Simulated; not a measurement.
A set of 12 reactions (redistribution), with CCSD(T)/CBS values in kJ/mol:

```tsv
reaction	ΔE
`[Br][GaH][Br]` + `OB(O[SiH3])O[SiH3]` → `[SiH3][O][GaH][Br]` + `OB(Br)O[SiH3]`	86.5
`[NH2][Zr]([Cl])([Cl])[Cl]` + `FC([SiH3])S` → `[F][Zr]([Cl])([Cl])[Cl]` + `NC([SiH3])S`	-117.5
`[SiH3][O][InH][O][SiH3]` + `[NH2][Al]([NH2])[O][SiH3]` → `[SiH3][O][In]([O][SiH3])[O][SiH3]` + `[NH2][AlH][NH2]`	133.1
`[OH][Sc]([OH])[OH]` + `[NH2][GeH2][Cl]` → `[OH][Sc]([OH])[Cl]` + `[NH2][GeH2][OH]`	1.7
`CO[SiH](F)S[SiH2]Cl` + `O[SiH2][SiH2][SiH2]F` → `O[SiH2][SiH2][SiH2]Cl` + `CO[SiH](F)S[SiH2]F`	-6.5
`B/C=C(/B)N` + `C[CH2][Zn][F]` → `[BH2][Zn][CH2]C` + `B/C=C(/N)F`	188.1
`F[Si@@H](Cl)[Si@@H](F)Cl` + `BC(C)=S` → `B[SiH](F)Cl` + `CC(=S)[SiH](F)Cl`	36.9
`[F][AlH][CH2][SiH3]` + `[SiH3][NH][AlH][SiH2]Cl` → `[SiH3][CH2][AlH][SiH2]Cl` + `[F][AlH][NH][SiH3]`	6.0
`[Cl][Sc]([Cl])[Cl]` + `[OH][Al]([F])[SiH3]` → `[OH][Sc]([Cl])[Cl]` + `[F][Al]([SiH3])[Cl]`	6.4
`C[SiH](O)[SiH](O)O` + `C[NH][Al]([F])[F]` → `C[Si@H](O)[Si@H](O)F` + `C[NH][Al]([OH])[F]`	3.9
`O[SiH](O)[O][GeH3]` + `FBBr` → `O[SiH](O)Br` + `FB[O][GeH3]`	-41.5
`[F][AlH][SiH2]Cl` + `[CH3][AlH][O][SiH3]` → `[F][AlH][O][SiH3]` + `[CH3][AlH][SiH2]Cl`	-2.2
```

Calculated with an electronic-structure code (gas phase, PBE0-D4/def2-TZVP geometries, no zero-point term in ΔE). CCSD(T)/CBS is the MP2 limit (def2-TZVPP, def2-QZVPP) plus CCSD(T) − MP2 in def2-TZVPP, frozen cores. This one scheme is used for every species. Double bonds are as drawn, so ΔE can hold a change between cis and trans. Functionals use def2-TZVPP. B3LYP here is the variant with VWN-RPA as its local correlation; programs differ in this. Elements past krypton have def2 core potentials. For Br, Ga, Ge, In, Sc, Zr outer-core shells are correlated without core-valence functions, which leaves a few kJ/mol of doubt a bond. Scalar relativity is left out up to krypton. Each species was taken in one conformer, which may not be the lowest. Close contacts that the SMILES don't draw, and that count in the energies: S···B 2.13 Å in `BC(C)=S`; Cl···Al 2.50 Å in `[SiH3][CH2][AlH][SiH2]Cl`.

Give the mean, mean absolute and largest difference (level minus CCSD(T)/CBS, kJ/mol) for: PBE0-D4, B3LYP-D4, ωB97M-V, B2PLYP, PBE, PBE0, MP2/def2-TZVPP, SCS-MP2/def2-TZVPP, CCSD/def2-TZVPP, CCSD(T)/def2-TZVPP, MP2/def2-QZVPP, SCS-MP2/def2-QZVPP, MP2/CBS(def2), CCSD/CBS(def2). (Estimate.)

Computed: 
| level | mean | mean absolute | largest |
| --- | --- | --- | --- |
| PBE0-D4 | 0.9 | 5.9 | 21.5 |
| B3LYP-D4 | 2.5 | 4.7 | 11.7 |
| ωB97M-V | -0.8 | 4.9 | -19.9 |
| B2PLYP | 1.2 | 2.9 | 6.9 |
| PBE | 1.0 | 6.2 | 31.6 |
| PBE0 | 0.8 | 6.0 | 22.2 |
| MP2/def2-TZVPP | -0.4 | 1.9 | -7.2 |
| SCS-MP2/def2-TZVPP | -0.8 | 2.3 | -7.5 |
| CCSD/def2-TZVPP | -0.4 | 3.6 | -12.9 |
| CCSD(T)/def2-TZVPP | -0.7 | 2.2 | -10.4 |
| MP2/def2-QZVPP | 0.1 | 2.4 | 8.4 |
| SCS-MP2/def2-QZVPP | -0.4 | 2.0 | -6.7 |
| MP2/CBS(def2) | 0.2 | 2.7 | 10.7 |
| CCSD/CBS(def2) | 0.2 | 1.9 | -5.7 |

The largest T1 diagnostic in the set is 0.019, for `BC(C)=S` (customary mark 0.02).

CCSD(T)/CBS is a level of theory with its own doubt, and the functionals carry their triple-zeta basis error, so these figures describe this set and don't rank the functionals.

Wall times of runs on species here (4 to 16 atoms): PBE0-D4/def2-TZVPP single point (48 runs), 0.85 to 17 s each on 2 to 4 threads, plus one NVIDIA H100 GPU for 5 of the runs; B97M-V/def2-TZVPP single point (36 runs), 2.1 to 27 s each on 2 to 4 threads, plus one NVIDIA H100 GPU for one of the runs; wB97M-V/def2-TZVPP single point (48 runs), 3.5 to 38 s each on 2 to 4 threads, plus one NVIDIA H100 GPU for 5 of the runs; MP2/def2-QZVPP single point (42 runs), 3.2 to 83 s each on 2 to 4 threads, plus one NVIDIA H100 GPU for 9 of the runs; PBE0-D4/def2-TZVP relaxation (48 runs), 5.5 s to 7.7 min each on 2 to 4 threads, plus one NVIDIA H100 GPU for 9 of the runs; PBE0-D4/def2-TZVP vibrational analysis (36 runs), 22 s to 8 min each on 2 to 4 threads, plus one NVIDIA H100 GPU for 4 of the runs. They ran on various AMD EPYC, Arm Neoverse and Intel Xeon processors (where recorded). Some hosts and some GPUs were shared, so the times are rough. The program was a development build.
